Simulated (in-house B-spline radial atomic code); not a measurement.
Ionisation energies with and without relativity, with size and susceptibility from the Dirac run. Dirac energy differences include first-order Breit, QED and recoil terms. NIST's values go from ground level to ground level; the uncertainty of those that are theory runs from under 0.1 % in few-electron ions to several per cent in heavy many-electron ones. Computed with a B-spline radial code for spherical atoms: non-relativistic Hartree-Fock and Dirac-Hartree-Fock, averages of the configuration (point nuclei without relativity, finite nuclei with it).

For ions that NIST doesn't list, the configuration is carried over from the isoelectronic series.

Some pairs differ by more than the removed electron.

| ion | configuration | configuration after | ionisation non-relativistic (eV) | ionisation Dirac Breit and QED (eV) | tabulated value (eV) | radius at density 0.001 (bohr) | diamagnetic susceptibility (10⁻⁶ cm³/mol) |
| --- | --- | --- | --- | --- | --- | --- | --- |
| Be | [He] 2s2 | [He] 2s1 | 8.044 | 8.045 | 9.322699 | 4.17 | -13.712 |
| Ca | [Ar] 4s2 | [Ar] 4s1 | ? | ? | ? | ? | ? |
| V | [Ar] 3d3 4s2 | [Ar] 3d4 | 6.604 | 6.846 | 6.746187 | 4.824 | -37.294 |
| Cd | [Kr] 4d10 5s2 | [Kr] 4d10 5s1 | ? | ? | ? | ? | ? |
| Xe | [Kr] 4d10 5s2 5p6 | [Kr] 4d10 5s2 5p5 | 11.685 | 11.668 | 12.12984 | 4.414 | -48.469 |
| Ho | [Xe] 4f11 6s2 | [Xe] 4f11 6s1 | 4.665 | 4.971 | 6.0215 | 5.241 | -64.454 |
| Tm | [Xe] 4f13 6s2 | [Xe] 4f13 6s1 | 4.746 | 5.085 | 6.184402 | 5.191 | -62.026 |
| At | [Xe] 4f14 5d10 6s2 6p5 | [Xe] 4f14 5d10 6s2 6p4 | 9.738 | 9.836 | 9.31751 | 4.668 | -60.812 |
| Pu | [Rn] 5f6 7s2 | [Rn] 5f6 7s1 | 4.207 | 4.932 | 6.02576 | 5.328 | -81.764 |
| Rf | [Rn] 5f14 6d2 7s2 | [Rn] 5f14 6d1 7s2 | 7.470 | 4.537 | 6.02 | 5.05 | -70.987 |
| Cn | [Rn] 5f14 6d10 7s2 | [Rn] 5f14 6d10 7s1 | ? | ? | - | ? | ? |
| Og | [Rn] 5f14 6d10 7s2 7p6 | [Rn] 5f14 6d10 7s2 7p5 | 10.155 | 11.470 | - | 4.864 | -78.268 |

Task: Fill in the row of Ca.

Result: ionisation non-relativistic (eV): 5.120; ionisation Dirac Breit and QED (eV): 5.140; tabulated value (eV): 6.113156; radius at density 0.001 (bohr): 5.146; diamagnetic susceptibility (10⁻⁶ cm³/mol): -44.512.

Task: Fill in the row of Cd.

Result: ionisation non-relativistic (eV): 6.926; ionisation Dirac Breit and QED (eV): 7.342; tabulated value (eV): 8.99382; radius at density 0.001 (bohr): 4.499; diamagnetic susceptibility (10⁻⁶ cm³/mol): -41.462.

Task: Fill in the row of Cn.

Result: ionisation non-relativistic (eV): 6.240; ionisation Dirac Breit and QED (eV): 11.573; radius at density 0.001 (bohr): 4.299; diamagnetic susceptibility (10⁻⁶ cm³/mol): -61.767.

Run times: 48 timed runs behind this took 0.02 to 3.6 s of wall time each (median 0.27 s), on one thread (processor not recorded).
